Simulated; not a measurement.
Task: The mean radii <r> (bohr) of the occupied orbitals of an atom or ion are listed with their occupations. Method: scalar-relativistic Kohn-Sham, LDA (Slater exchange, Perdew-Wang correlation), spin-unpolarised, spherical densities, finite nucleus; Fermi nuclear charge, rms radius of each element as measured or else 0.836 A^(1/3) + 0.57 fm; computed with a radial shooting solver on a logarithmic mesh with Libxc functionals.

| orbital | occ. | <r> |
|---|---|---|
| 1s | 2 | 0.01241 |
| 2s | 2 | 0.05202 |
| 2p | 6 | 0.04936 |
| 3s | 2 | 0.1344 |
| 3p | 6 | 0.1401 |
| 3d | 10 | 0.1279 |
| 4s | 2 | 0.2891 |
| 4p | 6 | 0.3142 |
| 4d | 10 | 0.3249 |
| 4f | 14 | 0.3157 |
| 5s | 2 | 0.5890 |
| 5p | 6 | 0.6668 |
| 5d | 10 | 0.7731 |
| 6s | 2 | 1.302 |
| 6p | 6 | 1.661 |
| 5f | 10 | 1.204 |
| 7s | 2 | 3.892 |

Name the element and its charge.

Result: Z = 98, californium, charge 0: Cf in [Rn] 5f10 7s2. The 1s radius gives Z: for a bare nucleus <r> = (2 gamma + 1)/(2Z) with gamma = sqrt(1 - (Z/c)^2), 0.01223 bohr for Z = 98, and screening makes it slightly larger (0.01241 here). The occupations add up to 98, and the charge is Z minus that.

Timing: the run behind this took 0.2 s of wall time on one thread (processor not recorded).
